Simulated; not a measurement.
Basis sets compared for W(CNMe)(CO)5 (C₇H₃NO₅W). The state is a singlet with charge 0. Geometry r2SCAN-D4/def2-SVP. The program on 4 threads of Arm Neoverse V2 on a shared host; times are rough, and most runs start from earlier orbitals.

Cartesian coordinates in Å:
```
W -0.311 -1.067 0.428
C 0.245 0.839 -0.337
N 0.553 1.893 -0.760
C 0.921 3.153 -1.265
H 1.897 3.457 -0.857
H 0.170 3.909 -0.986
H 0.993 3.116 -2.363
C -0.849 -2.906 1.166
O -1.152 -3.939 1.581
C -0.259 -0.301 2.349
O -0.230 0.125 3.418
C -0.359 -1.817 -1.499
O -0.385 -2.236 -2.572
C 1.687 -1.581 0.579
O 2.799 -1.868 0.663
C -2.305 -0.537 0.271
O -3.415 -0.242 0.184
```

In the def2 sets W takes a core potential; there is no spin–orbit coupling.

| level | functions | energy (Eh) | HOMO (eV) | LUMO (eV) | wall time |
| --- | --- | --- | --- | --- | --- |
| PBE-D4/def2-SVP | 229 | -765.4319 | -5.49 | -2.20 | 6 s |
| PBE0-D4/def2-SVP | 229 | -765.3333 | -6.37 | -1.44 | 10 s |

Question: Estimate the rows for PBE-D4/def2-TZVP (with forces), PBE0-D4/def2-TZVP.

Answer: 
```csv
level,functions,energy (Eh),HOMO (eV),LUMO (eV),wall time
PBE-D4/def2-TZVP (with forces),461,-766.2546,-5.60,-2.37,15 s
PBE0-D4/def2-TZVP,461,-766.1579,-6.41,-1.53,27 s
```
